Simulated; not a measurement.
Isolated molecules relaxed with PBE0-D4/def2-TZVP; ΔE leaves out vibrations. CBS: MP2 limit from def2 TZ/QZ plus the TZ coupled-cluster correction, frozen cores. This one scheme is used for every species. DFT in def2-TZVPP. Each species was taken in one conformer, which may not be the lowest.

Consider the ligand exchange at a B–N bond: `BBN` + `C[SiH](O)F` → `BBO[SiH](C)F` + NH₃.

```tsv
species	LDA (SPW92) energy (Eh)
`BBN`	-106.42591
`C[SiH](O)F`	-503.18461
`BBO[SiH](C)F`	-553.50079
NH₃	-56.10113
```

(1) Work out ΔE.

Largest T1 diagnostic among the species: 0.013.

Answers

(1) ΔE = (-553.50079) + (-56.10113) − (-106.42591) − (-503.18461) = 0.00860 Eh = +5.4 kcal/mol. CCSD(T)/CBS gives +1.3 kcal/mol.

From BLYP to BHLYP (50 % exact exchange), in def2-TZVPP and without D4, ΔE moves by −1.3 kcal/mol. In def2-TZVPP, CCSD(T) changes the Hartree–Fock value by +2.0 kcal/mol (the triples alone add +0.2 kcal/mol) and MP2 changes it by +2.4 kcal/mol. The D4 term adds −0.8 kcal/mol with B3LYP and −0.5 kcal/mol with PBE0; it sums over pairs of atoms, weighted by their polarisabilities, and B3LYP, whose exchange is more repulsive, gets the larger term.

B3LYP here is the variant with VWN-RPA as its local correlation; programs differ in this.

Wall-clock times of runs on species here (4 to 13 atoms): PBE0-D4/def2-TZVPP single point (4 runs), 0.46 to 4.1 s each; PBE0-D4/def2-TZVP vibrational analysis (4 runs), 7.5 s to 3.7 min each. They ran on 2 to 4 threads of AMD EPYC 7R13 or Arm Neoverse V1 (where recorded). Some hosts were shared, so the times are rough. The program was a development build.
